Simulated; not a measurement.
Someone proposes this structure and relaxes it. [Sc(CH3)2]+, start shape: bent 150.

```xyz
9

Sc     0.0000     0.0000    -0.6548
C      2.4858     0.0000     0.0112
H      2.5713     0.0000     1.0979
H      2.9702    -0.8898    -0.3908
H      2.9702     0.8898    -0.3908
C     -2.4858     0.0000     0.0112
H     -3.1032     0.0000    -0.8871
H     -2.7043    -0.8898     0.6016
H     -2.7043     0.8898     0.6016
```
Charge +1, spin multiplicity 1.

### Question
Does this structure survive relaxation with PBE0-D3(BJ)/def2-TZVP, restricted, and what comes out?

### Answer
After 13 energy evaluations the energy has fallen by 51.4 kcal/mol and the intended bonds are there, in a shape that is bent, 106°. The end point (Cs): not proven a minimum (small imaginary modes left: 11i cm⁻¹).

Final distances Sc1–C2 2.080 Å, Sc1–C6 2.081 Å; angles at Sc1 106°.

Bonds are judged by distance (1.2 times the sum of covalent radii, 1.32 for bridging hydrogen, 1.5 where pieces are held stiffly; atoms across a flat four-ring of two O, N, S or halogen bridges, and doubly bridged s-block atoms, are not joined).
